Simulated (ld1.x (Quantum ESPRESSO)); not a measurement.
**cerium (Ce): ultrasoft pseudisation with PBEsol, scalar-relativistic reference atom.**

Input for ld1.x (Quantum ESPRESSO) 7.5:

```
&input
   title='Ce', zed=58., rel=1, dft='PBESOL', iswitch=3,
   config='[Xe] 4f1 5d1 6s2 6p0',
   nld=4, rlderiv=3.50, eminld=-5.0, emaxld=5.0, deld=0.02
 /
 &inputp
   pseudotype=3, tm=.true., lloc=-2, rcloc=2.00,
   nlcc=.true., new_core_ps=.true., rcore=0.70,
   file_pseudopw='Ce.UPF', file_wfcaegen='ae.wfc', file_wfcncgen='nc.wfc', file_beta='beta', file_chi='chi', file_wfcusgen='us.wfc'
 /
8
5S  1  0   2.00   0.00  2.60  2.85  0.0
6S  2  0   2.00   0.00  2.60  2.85  0.0
5P  2  1   6.00   0.00  2.30  2.65  0.0
6P  3  1   0.00   0.00  2.30  2.65  0.0
5D  3  2   1.00   0.00  2.45  3.20  0.0
5D  3  2   0.00   0.10  2.45  3.20  0.0
4F  4  3   1.00   0.00  1.10  1.30  0.0
4F  4  3   0.00   1.00  1.10  1.30  0.0
 &test
   configts(1)='4f1 5s2 5p6 5d1 6s2 6p0'
 /
```

Command:

```bash
ld1.x < Ce.in > Ce.out
```

The program printed (shortened: banner, matrices, multipoles, cross overlaps and the repeated all-electron block are left out):

```
Program LD1 v.7.5
     --------------------------- All-electron run ----------------------------

     Ce
     scalar relativistic calculation

     atomic number is 58.00
     dft =PBESOL   lsd =0 sic =0 latt =0  beta=0.20 tr2=1.0E-14
     Exchange-correlation= PBESOL
                           (   1   4  10   8   0   0   0)
     mesh =1255 r(mesh) = 100.94310 a.u. xmin = -7.00 dx = 0.01250
     1 Ry =  13.60569312 eV, c = 137.03599908

     n l     nl                  e(Ry)          e(Ha)          e(eV)
     1 0     1S 1( 2.00)     -2958.5321     -1479.2660    -40252.8793
     2 0     2S 1( 2.00)      -473.7268      -236.8634     -6445.3818
     2 1     2P 1( 6.00)      -424.3235      -212.1617     -5773.2149
     3 0     3S 1( 2.00)      -101.9939       -50.9970     -1387.6982
     3 1     3P 1( 6.00)       -86.2843       -43.1422     -1173.9581
     4 0     4S 1( 2.00)       -20.6234       -10.3117      -280.5954
     4 1     4P 1( 6.00)       -15.4944        -7.7472      -210.8116
     3 2     3D 1(10.00)       -63.9573       -31.9787      -870.1839
     5 0     5S 1( 2.00)        -2.9850        -1.4925       -40.6124
     5 1     5P 1( 6.00)        -1.7070        -0.8535       -23.2247
     4 2     4D 1(10.00)        -8.1141        -4.0570      -110.3976
     4 3     4F 1( 1.00)        -0.3986        -0.1993        -5.4230
     5 2     5D 1( 1.00)        -0.2259        -0.1129        -3.0729
     6 0     6S 1( 2.00)        -0.2771        -0.1385        -3.7700
     6 1     6P 1( 0.00)        -0.0981        -0.0490        -1.3343

     final scf error:  4.6E-15 reached in  33 iterations

     Etot =  -17714.199227 Ry,   -8857.099613 Ha, -241013.958599 eV

     Ekin =   18774.876863 Ry,    9387.438431 Ha,  255445.213020 eV
     Encl =  -42917.060085 Ry,  -21458.530043 Ha, -583916.349258 eV
     Eh   =    6839.617506 Ry,    3419.808753 Ha,   93057.736867 eV
     Exc  =    -411.633511 Ry,    -205.816755 Ha,   -5600.559228 eV

     normalization and overlap integrals

     s(1S/1S) =  1.000000  <r> =   0.0246  <r2> =    0.0008  r(max) =   0.0158
     s(2S/2S) =  1.000000  <r> =   0.1052  <r2> =    0.0131  r(max) =   0.0887
     s(2P/2P) =  1.000000  <r> =   0.0924  <r2> =    0.0104  r(max) =   0.0717
     s(3S/3S) =  1.000000  <r> =   0.2788  <r2> =    0.0888  r(max) =   0.2534
     s(3P/3P) =  1.000000  <r> =   0.2768  <r2> =    0.0888  r(max) =   0.2502
     s(4S/4S) =  1.000000  <r> =   0.6375  <r2> =    0.4584  r(max) =   0.5928
     s(4P/4P) =  1.000000  <r> =   0.6750  <r2> =    0.5180  r(max) =   0.6154
     s(3D/3D) =  1.000000  <r> =   0.2537  <r2> =    0.0758  r(max) =   0.2049
     s(5S/5S) =  1.000000  <r> =   1.5165  <r2> =    2.5839  r(max) =   1.3697
     s(5P/5P) =  1.000000  <r> =   1.7596  <r2> =    3.5105  r(max) =   1.5520
     s(4D/4D) =  1.000000  <r> =   0.7445  <r2> =    0.6428  r(max) =   0.6551
     s(4F/4F) =  1.000000  <r> =   1.1046  <r2> =    1.6254  r(max) =   0.7061
     s(5D/5D) =  1.000000  <r> =   2.9501  <r2> =   10.5232  r(max) =   2.1751
     s(6S/6S) =  1.000000  <r> =   4.3238  <r2> =   21.1457  r(max) =   3.7231
     s(6P/6P) =  1.000000  <r> =   5.8520  <r2> =   39.2808  r(max) =   4.8407

     ------------------------ End of All-electron run ------------------------

     --------------------- Generating US pseudopotential ---------------------

      Generating local potential from pseudized AE potential:
      Matching radius rcloc =   2.0000
      Enforcing V''(0)=0 (lloc=-2)

      Local pseudo, rcloc= 1.993 Estimated cut-off energy=     7.91 Ry

      Computing core charge for nlcc:

       r > 0.71 : true rho core
      Core charge pseudized with two Bessel functions
      Integrated core pseudo-charge :  23.71

      Wfc   5S  rcut= 2.624  Using Troullier-Martins method
      Wfc-us  5S rcutus= 2.828  Estimated cut-off energy=     7.20 Ry

      Wfc   6S  rcut= 2.624  Using Troullier-Martins method
      Wfc-us  6S rcutus= 2.828  Estimated cut-off energy=    14.66 Ry

      Wfc   5P  rcut= 2.315  Using Troullier-Martins method
      Wfc-us  5P rcutus= 2.624  Estimated cut-off energy=    12.32 Ry

      Wfc   6P  rcut= 2.315  Using Troullier-Martins method
      Wfc-us  6P rcutus= 2.624  Estimated cut-off energy=    22.37 Ry

      Wfc   5D  rcut= 2.434  Using Troullier-Martins method
      Wfc-us  5D rcutus= 3.205  Estimated cut-off energy=    11.20 Ry

      Wfc   5D  rcut= 2.434  Using Troullier-Martins method
      Wfc-us  5D rcutus= 3.205  Estimated cut-off energy=    12.93 Ry

      Wfc   4F  rcut= 1.094  Using Troullier-Martins method
      Wfc-us  4F rcutus= 1.303  Estimated cut-off energy=    92.44 Ry

      Wfc   4F  rcut= 1.094  Using Troullier-Martins method
      Wfc-us  4F rcutus= 1.303  Estimated cut-off energy=   106.50 Ry

       Warning: n=1, l=0 expected 0 nodes, found 1
       Setting wfc to zero for this iteration
       (This warning will only be printed once per wavefunction)

     ------------------- End of pseudopotential generation -------------------

     Computing logarithmic derivative in   3.51953
     Computing logarithmic derivative in   3.51953
     Computing the partial wave expansion
     R is outside the sphere for l=    0 j= 0.00
     R is outside the sphere for l=    0 j= 0.00
     R is outside the sphere for l=    1 j= 0.00
     R is outside the sphere for l=    1 j= 0.00
     R is outside the sphere for l=    2 j= 0.00
     R is outside the sphere for l=    2 j= 0.00
     R is outside the sphere for l=    3 j= 0.00
     R is outside the sphere for l=    3 j= 0.00

     ---------------------- Testing the pseudopotential ----------------------

     Ce
     scalar relativistic calculation

     atomic number is 58.00   valence charge is 12.00
     dft =PBESOL   lsd =0 sic =0 latt =0  beta=0.20 tr2=1.0E-14
     mesh =1255 r(mesh) = 100.94310 xmin = -7.00 dx = 0.01250

     n l     nl             e AE (Ry)        e PS (Ry)    De AE-PS (Ry)
     4 3     4F   1( 1.00)       -0.39859       -0.20874       -0.18984  !
     1 0     5S   1( 2.00)       -2.98496       -2.85149       -0.13347  !
     2 1     5P   1( 6.00)       -1.70699       -1.62440       -0.08259  !
     3 2     5D   1( 1.00)       -0.22586       -0.23187        0.00602  !
     2 0     6S   1( 2.00)       -0.27709       -0.23808       -0.03901  !
     3 1     6P   1( 0.00)       -0.09807       -0.11223        0.01416  !

     eps = 6.6E-15  iter = 37

     Etot =  -17714.199227 Ry,   -8857.099613 Ha, -241013.958599 eV
     Etotps =  -144.719930 Ry,     -72.359965 Ha,   -1969.014960 eV

     Ekin =      24.508633 Ry,      12.254316 Ha,     333.456934 eV
     Encl =    -143.534446 Ry,     -71.767223 Ha,   -1952.885629 eV
     Ehrt =      59.887959 Ry,      29.943980 Ha,     814.817195 eV
     Ecxc =     -83.663050 Ry,     -41.831525 Ha,   -1138.293790 eV
     (Ecc =     -70.504766 Ry,     -35.252383 Ha,    -959.266210 eV)
     Epseu=      -1.919025 Ry,      -0.959513 Ha,     -26.109670 eV

     ---------------------- End of pseudopotential test ----------------------
```

A Bessel basis up to 400 Ry misses an occupied level by 0.46 Ry, so cutoffs and ghosts were not judged. Its overlap operator is not positive definite in a basis up to 400 Ry (lowest eigenvalue s -0.0033), so the file is unfit for use: the generalised eigenproblem breaks down once the basis is large enough, and its test numbers describe a broken file. The potential misses its own reference levels by up to 2.6 eV, so it is not fit for use.

Generation and configuration tests took about 3 s on one core of a shared server CPU.
